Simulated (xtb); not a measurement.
Input for xtb:
```
$ xtb mol.xyz --gfn 0 --alpb benzene --json

# file mol.xyz
14

S     -3.14116872    -0.26264692    -0.09295716
C     -1.38195401    -0.09892678    -0.04553054
C     -0.75085903     1.10020482    -0.34640723
C      0.62724100     1.18826431    -0.29805128
C      1.38309751     0.07775779     0.05149196
S      3.14783621     0.13921546     0.12771684
C      0.75043301    -1.12379036     0.35295925
C     -0.62427860    -1.21163333     0.30472219
H     -3.39163766     0.99403030    -0.45651050
H     -1.33037006     1.97029991    -0.61960607
H      1.10908733     2.12617929    -0.53400830
H      3.26128319     1.41914662    -0.22306711
H      1.34218743    -1.98436192     0.62415105
H     -1.11930943    -2.14164960     0.53777994
```

### Question
Predict the HOMO-LUMO gap from xtb with GFN0-xTB with ALPB(benzene).

### Answer
3.17 eV

### Question
What is the computed partial charges in atom order (GFN0-xTB with ALPB(benzene))?

### Answer
S1 -0.07, C2 0.03, C3 -0.12, C4 -0.12, C5 0.03, S6 -0.07, C7 -0.11, C8 -0.11, H9 0.06, H10 0.10, H11 0.10, H12 0.06, H13 0.10, H14 0.10

### Question
What total energy does GFN0-xTB with ALPB(benzene) give?

### Answer
-22.4722 Eh
